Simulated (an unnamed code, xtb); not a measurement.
Relative energy of two structures of C2H8BIn

Structure I: a singlet given by its coordinates. Structure II: a singlet given by its coordinates. Both are isolated molecules in the gas phase, relaxed with B3LYP-D3(BJ)/def2-SVP.

I (Å):

```yaml
atoms:
  - { symbol: C, position_ang: [-0.3163, 1.7286, -0.6266] }
  - { symbol: C, position_ang: [1.5308, -0.1017, -1.5356] }
  - { symbol: B, position_ang: [-0.0129, 0.2717, -1.2869] }
  - { symbol: In, position_ang: [-2.4813, -0.3209, -1.4149] }
  - { symbol: H, position_ang: [-1.3795, 2.0025, -0.4480] }
  - { symbol: H, position_ang: [0.1766, 1.8103, 0.3573] }
  - { symbol: H, position_ang: [0.0884, 2.5290, -1.2695] }
  - { symbol: H, position_ang: [2.0974, -0.0822, -0.5874] }
  - { symbol: H, position_ang: [1.6740, -1.0989, -1.9836] }
  - { symbol: H, position_ang: [2.0093, 0.6330, -2.2077] }
  - { symbol: H, position_ang: [-0.6526, 0.1646, -2.4102] }
  - { symbol: H, position_ang: [-0.5521, -0.6546, -0.5564] }
```

Close contacts (Å): C1–B3 1.63, C2–B3 1.61, B3–In4 2.54, C1–H5 1.11, C1–H6 1.10, C1–H7 1.10, C2–H8 1.10, C2–H9 1.10, C2–H10 1.10, B3–H11 1.30, B3–H12 1.30, In4–H11 2.14, In4–H12 2.14.

II (Å):

```xyz
12

C     1.3376    2.9012   -1.2130
C    -1.6878   -1.9027   -1.1041
B     1.3644    1.3100   -1.1848
In   -0.6142    0.0492   -1.1358
H     2.3848    3.2595   -1.2371
H     0.8740    3.3525   -0.3211
H     0.8436    3.3211   -2.1039
H     1.7216    0.7365   -0.1579
H     1.6850    0.7000   -2.2034
H    -1.8649   -2.2579   -2.1328
H    -2.6604   -1.7960   -0.5963
H    -1.0913   -2.6595   -0.5682
```

Close contacts (Å): C1–B3 1.59, C2–In4 2.23, B3–In4 2.35, C1–H5 1.11, C1–H6 1.10, C1–H7 1.10, C2–H10 1.10, C2–H11 1.10, C2–H12 1.10, B3–H8 1.23, B3–H9 1.23.

Question: Estimate E(II) − E(I) at the level CCSD(T)/def2-SVP + ΔMP2/def2-TZVPP.

Answer: Calculated at CCSD(T)/def2-SVP + ΔMP2/def2-TZVPP: E(II) − E(I) = +25.6 kcal/mol, so structure I lies lower.

The same difference at several levels:

| level | geometry | E(II) − E(I) (kcal/mol) | departure from the last row (kcal/mol) | job, with rough time for the two |
| --- | --- | --- | --- | --- |
| B3LYP-D3(BJ)/def2-SVP | B3LYP-D3(BJ)/def2-SVP | +27.8 | +2.2 | optimisation, 71 s |
| HF/def2-SVP | B3LYP-D3(BJ)/def2-SVP | +27.0 | +1.4 | part of the CCSD(T) run |
| MP2/def2-SVP | B3LYP-D3(BJ)/def2-SVP | +28.0 | +2.4 | part of the CCSD(T) run |
| CCSD(T)/def2-SVP | B3LYP-D3(BJ)/def2-SVP | +28.6 | +3.1 | single point |
| CCSD(T)/def2-SVP + ΔMP2/def2-TZVPP | B3LYP-D3(BJ)/def2-SVP | +25.6 |  | single point, 41 s |

None of the levels shown reverses the order. The largest departure from CCSD(T)/def2-SVP + ΔMP2/def2-TZVPP is that of CCSD(T)/def2-SVP, 3.1 kcal/mol. Levels run at GFN2-xTB geometries aren't shown. The last row adds to CCSD(T) the change of the MP2 difference between the two basis sets, here −3.1 kcal/mol, a large step that makes the value less sure.

With harmonic frequencies from B3LYP-D3(BJ)/def2-SVP (ideal gas, rigid rotor, one conformer each, 400 K, 1 atm): on the last row, ΔE + ΔZPE = +23.5 kcal/mol. A mode under 50 cm⁻¹ makes harmonic enthalpies and free energies unreliable, so none is given.

The correlated steps freeze 7 core orbitals; the filled d shell of In is correlated, in a basis made for valence electrons. Atoms past krypton carry core potentials in the def2 sets and no spin–orbit term is included. Run with the unnamed code; the last row on 2 threads of Arm Neoverse V1 on a shared host.
